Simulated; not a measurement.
The holmium ion Ho2+, configuration [Kr] 4d10 4f11 5s2 5p4 6p2 (not the ground configuration).

All-electron calculation, Dirac Kohn-Sham, PBE, spin-unpolarised, spherical densities, finite nucleus; open shells fill j = l - 1/2 first; Fermi nuclear charge, rms radius 5.2022 fm. Program: a radial shooting solver on a logarithmic mesh with Libxc functionals.

Energy parts (eV):
part                      energy
total                 -343526.05
kinetic                377916.67
electron-nucleus      -846791.87
Hartree                132720.42
exchange-correlation    -7371.26

Orbitals (lengths in bohr, moments of r in powers of bohr):
orbital  occ.  eigenvalue (eV)       <r^4>
1s1/2       2        -55451.21   9.258e-07
2s1/2       2        -9292.532   0.0001441
2p1/2       2        -8846.729  0.00008841
2p3/2       4        -7989.744   0.0001195
3s1/2       2        -2095.494    0.005496
3p1/2       2        -1900.221    0.004947
3p3/2       4        -1721.204    0.006193
3d3/2       4        -1386.128    0.004384
3d5/2       6        -1347.006    0.004698
4s1/2       2        -435.1725      0.1351
4p1/2       2        -357.6256      0.1524
4p3/2       4        -317.5803      0.1913
4d3/2       4        -189.8816      0.2692
4d5/2       6        -182.6265      0.2900
4f5/2       6         -30.1648       1.879
4f7/2       5         -29.1614       2.032
5s1/2       2         -76.5544       4.551
5p1/2       2         -54.9423       7.211
5p3/2       2         -49.4046       9.266
6p1/2       2         -14.7142       283.2
6p3/2       0         -13.8880       337.8

The highest occupied level is 6p1/2 at -14.714 eV. Summed over all electrons, <r^2> = 58.23 bohr^2, which gives a Langevin (diamagnetic) susceptibility term of -46.1 x 10^-6 cm^3/mol.

Run on one thread of a shared host, so times are rough (Arm Neoverse N1): 0.22 s of CPU time, 0.22 s wall, 15 iterations on 2299 mesh points.
